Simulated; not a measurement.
Reactions of `COBO`.

Isolated molecules relaxed with PBE0-D4/def2-TZVP; ΔE leaves out vibrations. CCSD(T)/CBS adds triple-zeta CCSD(T) − MP2 to the extrapolated MP2 energy (def2 sets, frozen cores). This one scheme is used for every species. Elements past krypton have def2 core potentials. For Ge, Mo, Sn outer-core shells are correlated without core-valence functions, which leaves a few kJ/mol of doubt a bond. Scalar relativity is left out up to krypton. Each species was taken in one conformer, which may not be the lowest.

| reaction | CCSD/CBS(def2) (kJ/mol) |
| --- | --- |
| `COBO` + `[OH][Mo]([Cl])([Cl])([Cl])([Cl])[Cl]` → `COBCl` + `[OH][Mo]([OH])([Cl])([Cl])([Cl])[Cl]` | 31 |
| `COBO` + `BCCl` → `BC(Cl)BO` + CH₃OH | 111 |
| `COBO` + `[NH2][SnH2][OH]` → `C[O][SnH2][NH2]` + `OBO` | -1 |
| `COBO` + H₂ → `BO` + CH₃OH | 119 |
| `COBO` + ethanol → `CCOBO` + CH₃OH | -1 |
| `COBO` + `CNB[SiH3]` → `COB[SiH3]` + `CNBO` | 31 |
| `COBO` + `[CH3][GeH]([Cl])[Cl]` → `COB(O)Cl` + `[CH3][GeH2][Cl]` | 0 |

**Question.** Give the CCSD(T)/CBS values in the same order. (An estimate is asked.)

**Answer.** The program gave: 36, 107, -1, 123, -1, 32, 0 kJ/mol.

Largest T1 diagnostic: 0.028, for `[OH][Mo]([Cl])([Cl])([Cl])([Cl])[Cl]`, so its coupled-cluster energy is less sure.

Wall-clock times of runs on species here: PBE0-D4/def2-TZVP vibrational analysis (16 runs), 0.15 s to 3.5 min each. They ran on 2 to 4 threads of various AMD EPYC, Arm Neoverse and Intel Xeon processors (where recorded), plus one NVIDIA H100 GPU for 2 of the runs. Some shared hosts and GPUs; development build.
